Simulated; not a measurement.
Reaction (formal hydrolysis of the Si–N bond): `CN(C)[SiH2]S` + H₂O → `O[SiH2]S` + `CNC`

Calculated with an electronic-structure code (gas phase, PBE0-D4/def2-TZVP geometries, no zero-point term in ΔE). CBS: MP2 limit from def2 TZ/QZ plus the TZ coupled-cluster correction, frozen cores. This one scheme is used for every species. Functionals use def2-TZVPP. Each species was taken in one conformer, which may not be the lowest.

```csv
level,ΔE (kcal/mol)
r2SCAN-D4,-10.0
r2SCAN,-10.6
PBE0,-10.3
HF/CBS(def2),-14.0
```

Problem. What does CCSD(T)/CBS give? (Estimate.)

Solution. The calculation gave: -8.4 kcal/mol. The listed levels differ from it by -1.6, -2.2, -1.9, -5.6 kcal/mol.

Largest T1 diagnostic among the species: 0.011.

In def2-TZVPP, CCSD(T) changes the Hartree–Fock value by +5.2 kcal/mol (the triples alone add +0.8 kcal/mol) and MP2 changes it by +6.0 kcal/mol. The D4 term adds +3.1 kcal/mol with B3LYP and +1.8 kcal/mol with PBE0; it sums over pairs of atoms, weighted by their polarisabilities, and B3LYP, whose exchange is more repulsive, gets the larger term.

B3LYP here is the variant with VWN-RPA as its local correlation; programs differ in this.

CCSD(T)/CBS has its own doubt, a few kJ/mol and more with outer-core shells, so smaller differences from it don't rank the levels.

Wall-clock times of runs on species here (3 to 14 atoms): PBE0-D4/def2-TZVPP single point (4 runs), 0.2 to 4.7 s each on 2 to 4 threads; PBE0-D4/def2-TZVP vibrational analysis (3 runs), 0.8 s to 1.9 min each on 2 threads. They ran on AMD EPYC 7571 or Arm Neoverse V2 (where recorded). Some hosts were shared, so the times are rough. The program was a development build.
